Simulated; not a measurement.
Input file for CH₁₀BNSi₂:

```yaml
crystal:
  periodic: [false, false, false]
  atoms:
    - {symbol: B, position_ang: [-1.112888, 1.040936, -0.192676]}
    - {symbol: Si, position_ang: [-0.170207, -0.641485, 0.580643]}
    - {symbol: C, position_ang: [1.128434, -0.238666, 1.850152]}
    - {symbol: N, position_ang: [0.442702, -1.273077, -0.906741]}
    - {symbol: Si, position_ang: [-0.159503, 0.075301, -1.776583]}
    - {symbol: H, position_ang: [-0.658848, 1.789113, 0.636152]}
    - {symbol: H, position_ang: [-2.298000, 0.857922, -0.175468]}
    - {symbol: H, position_ang: [-1.222543, -1.474332, 1.224726]}
    - {symbol: H, position_ang: [1.883658, 0.435695, 1.441286]}
    - {symbol: H, position_ang: [1.626289, -1.152324, 2.188774]}
    - {symbol: H, position_ang: [0.672347, 0.238708, 2.721319]}
    - {symbol: H, position_ang: [1.028120, -2.053406, -1.147628]}
    - {symbol: H, position_ang: [0.910161, 0.863919, -2.444210]}
    - {symbol: H, position_ang: [-1.234101, -0.216559, -2.755216]}
    - {symbol: H, position_ang: [-0.857622, 1.697756, -1.215029]}
basis:
  gaussian: {orbitals: def2-TZVPP}
correlation: {method: ccsd_t}
```

```sh
$ dft run in.yaml --threads 4 --pin off --events-out ev --progress --plain --max-ram 10444MiB
```

Log, shortened:

```
Functional definition: HF
1801 factors; integrals over basis functions are off by at most 1.3e-3 eV
mean field evaluation 1: about -19063.3721 eV, gradient 4.4e1 eV
mean field evaluation 2: about -19063.6876 eV, gradient 4.5e1 eV
mean field evaluation 4: about -19068.6496 eV, gradient 5.0e0 eV
mean field evaluation 8: about -19068.7412 eV, gradient 2.4e-1 eV
mean field -19068.74157142 eV, -700.7633274923 hartree, gradient 9.9e-6 eV, S^2 0.000000; 0 other end points of the search recorded, 0 dependent functions left out
13 core orbitals not correlated: weight in the atoms' cores, before any rotation towards them, 1.000 or more for the frozen orbitals, at most 0.000 for the correlated occupied ones
reference -19068.74157142 eV, -700.7633274923 hartree; 15, 15 occupied and 289, 289 virtual orbitals, 1801 factors
second order -21.20409124 eV of doubles, -0.00000000 eV of singles
cycle   1  -22.19471455 eV  change   -9.9e-1 eV  update   1.0e-1
cycle   2  -22.77622160 eV  change   -5.8e-1 eV  update   2.9e-2
cycle   3  -22.86814314 eV  change   -9.2e-2 eV  update   1.3e-2
cycle   4  -22.86037626 eV  change    7.8e-3 eV  update   3.1e-3
cycle   5  -22.85939193 eV  change    9.8e-4 eV  update   1.3e-3
cycle   6  -22.85925458 eV  change    1.4e-4 eV  update   3.8e-4
cycle   7  -22.85910706 eV  change    1.5e-4 eV  update   1.3e-4
cycle   8  -22.85913613 eV  change   -2.9e-5 eV  update   4.5e-5
cycle   9  -22.85914456 eV  change   -8.4e-6 eV  update   1.4e-5
perturbative correction -0.93064659 eV, -0.0342006313 hartree
Total energy: -19092.53136257 eV, -701.6375861917 hartree
```

Hardware: 4 threads of an Intel Xeon Platinum 8488C on a shared host. Wall time 7.6 min, peak host memory 4.4 GiB.

Correlation energy per correlated electron: -0.793 eV. T1 diagnostic: 0.0114.
